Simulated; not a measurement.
InCl2(nPr) (C3H7Cl2In). Charge 0, multiplicity 1. Geometry r2SCAN-D4/def2-SVP, basis def2-TZVP.

| run | HOMO (eV) | LUMO (eV) |
| --- | --- | --- |
| A | -6.89 | -2.50 |
| B | -7.23 | -2.42 |
| C | -6.95 | -2.62 |
| D | -7.75 | -2.14 |
| E | -8.14 | -1.77 |

In the def2 sets In takes a core potential; there is no spin–orbit coupling. HSE06 is defined as in plane-wave codes, on full-range PBE exchange.

Problem. The runs used HSE06, PBE, PBE0, r2SCAN, revPBE. Estimate which is which.

Solution. A revPBE (0 % exact exchange); B r2SCAN (0 % exact exchange); C PBE (0 % exact exchange); D HSE06 (range-separated); E PBE0 (25 % exact exchange). Exact exchange lowers occupied and raises empty levels; among semilocal functionals meta-GGAs tend to open the gap a little, and such runs are hard to tell apart. The gap grows from 4.33 eV (PBE) to 6.37 eV (PBE0).

Cost: 5 timed runs behind this (inputs of 13 atoms) took 3.9 to 12 s of wall time each (median 8 s), on 2 threads of AMD EPYC 7R13. Among them: r2SCAN-D4/def2-TZVP single point, 8 s. The hosts were shared, and the program was a development build.
